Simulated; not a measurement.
Reaction (formal exchange of groups at a C–Cl bond): `C=C(Cl)Br` + `[CH3][AlH2]` → `C=[C](Br)[AlH][CH3]` + HCl

Isolated molecules relaxed with PBE0-D4/def2-TZVP; ΔE leaves out vibrations. CCSD(T)/CBS adds triple-zeta CCSD(T) − MP2 to the extrapolated MP2 energy (def2 sets, frozen cores). This one scheme is used for every species. Functionals use def2-TZVPP. B3LYP here is the variant with VWN-RPA as its local correlation; programs differ in this. For Br outer-core shells are correlated without core-valence functions, which leaves a few kJ/mol of doubt a bond. Scalar relativity is left out up to krypton. Each species was taken in one conformer, which may not be the lowest.

```csv
level,ΔE (eV)
r2SCAN-D4,-0.92
B2PLYP,-0.93
r2SCAN,-0.91
PBE0,-0.88
B3LYP,-0.89
MP2/def2-QZVPP,-0.96
MP2/CBS(def2),-0.96
CCSD/CBS(def2),-1.00
```

(1) What does CCSD(T)/CBS give? (Best estimate.)

Largest T1 diagnostic among the species: 0.010.

Answers

(1) The program gave: -0.98 eV. The listed levels differ from it by 0.06, 0.05, 0.07, 0.10, 0.09, 0.02, 0.02, -0.02 eV.

From PBE to PBE0 (25 % exact exchange), in def2-TZVPP and without D4, ΔE moves by −0.05 eV.

CCSD(T)/CBS has its own doubt, a few kJ/mol and more with outer-core shells, so smaller differences from it don't rank the levels.

Wall times of runs on species here (2 to 11 atoms): PBE0-D4/def2-TZVPP single point (4 runs), 0.2 to 4.1 s each on 2 to 4 threads; CCSD(T)/def2-QZVPP single point (2 runs), 0.95 s to 6.2 min each on 2 threads. The processor was Arm Neoverse V1 (where recorded). Some hosts were shared with other jobs. The program was a development build.
